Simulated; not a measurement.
F2Sn, singlet, at a GFN2-xTB geometry (such geometries of metal compounds can be far from the true shape) (all electrons, no relativity). Base run: HF/STO-3G run with an electronic-structure code.

The program was given this input:
Input:
```yaml
crystal:
  periodic: [false, false, false]
  atoms:
    - {symbol: Sn, position_ang: [0.01449829, -0.00777246, 0.34340333]}
    - {symbol: F, position_ang: [0.74067978, 1.44200224, -0.95472046]}
    - {symbol: F, position_ang: [-0.82122585, -1.39882190, -0.95307583]}
basis:
  gaussian:
    orbitals: STO-3G
hamiltonian:
  xc: hf
```

The base run was repeated with changes; each row names its change, and settings that it needs were set with it.

| change | ΔE vs base (eV) | <S^2> |
|---|---|---|
| base | 0.00 | 0.000 |
| charge = -1; multiplicity = 2; reference = restricted open-shell | 4.10 | 0.750 |
| charge = 2; multiplicity = 1 | 20.23 | 0.000 |
| charge = 0; multiplicity = 3 | (withheld) | (withheld) |
| charge = 0; multiplicity = 5 | 5.68 | 6.031 |
| charge = 1; multiplicity = 2 | (withheld) | (withheld) |
| charge = -1; multiplicity = 2 | (withheld) | (withheld) |
| charge = 1; multiplicity = 4; reference = restricted open-shell | 6.72 | 3.750 |
| charge = 0; multiplicity = 5; reference = restricted open-shell | 5.69 | 6.000 |
| charge = 1; multiplicity = 4 | 6.46 | 3.871 |
| reference = unrestricted | -0.01 | 0.117 |

Question: Some entries are withheld; supply them.

Answer: 
- charge = 0; multiplicity = 3, ΔE vs base (eV): 1.10
- charge = 0; multiplicity = 3, <S^2>: 2.055
- charge = 1; multiplicity = 2, ΔE vs base (eV): 4.88
- charge = 1; multiplicity = 2, <S^2>: 1.005
- charge = -1; multiplicity = 2, ΔE vs base (eV): 4.06
- charge = -1; multiplicity = 2, <S^2>: 0.763

All states are at the same geometry, so the differences are vertical. Another spin state of an ion may lie lower. Anions depend strongly on diffuse functions, and one that lies above the neutral species isn't bound at this level. A row whose <S^2> is well above S(S+1) is a mixture of spin states.
